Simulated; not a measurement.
Values are calculated unless marked as measured or tabulated.
All-electron atom: Bi78+ in 1s1 2s2 2p1 3s1 (not the ground configuration).

Level of theory: Dirac Kohn-Sham, PBE, spin-unpolarised, spherical densities, finite nucleus; open shells fill j = l - 1/2 first; Fermi nuclear charge, rms radius 5.5211 fm (a radial shooting solver on a logarithmic mesh with Libxc functionals).

Energy parts (hartree):
part                       energy
total                  -7070.4137
kinetic                 9023.9842
electron-nucleus      -16235.5667
Hartree                  202.7231
exchange-correlation     -61.5544

Orbitals (lengths in bohr, moments of r in powers of bohr):
orbital  occ.  eigenvalue (hartree)       <r^4>  small-component weight
1s1/2       1             -3731.379   3.212e-07                1.02e-01
2s1/2       2             -923.2887  0.00003891                2.53e-02
2p1/2       1             -915.3410  0.00002166                2.53e-02
2p3/2       0             -818.2506  0.00003469                2.25e-02
3s1/2       1             -391.0343   0.0009581                1.06e-02

The highest occupied level is 3s1/2 at -10640.6 eV. The configuration is held as typed, so some empty levels lie below it. Summed over all electrons, <r^2> = 0.03859 bohr^2, which gives a Langevin (diamagnetic) susceptibility term of -0.0306 x 10^-6 cm^3/mol. The density falls to 0.001 e/bohr^3 at r = 0.42 bohr.

The run behind this took 0.03 s of wall time on one thread of Intel Xeon Platinum 8559C. The host was shared, so the time is rough.
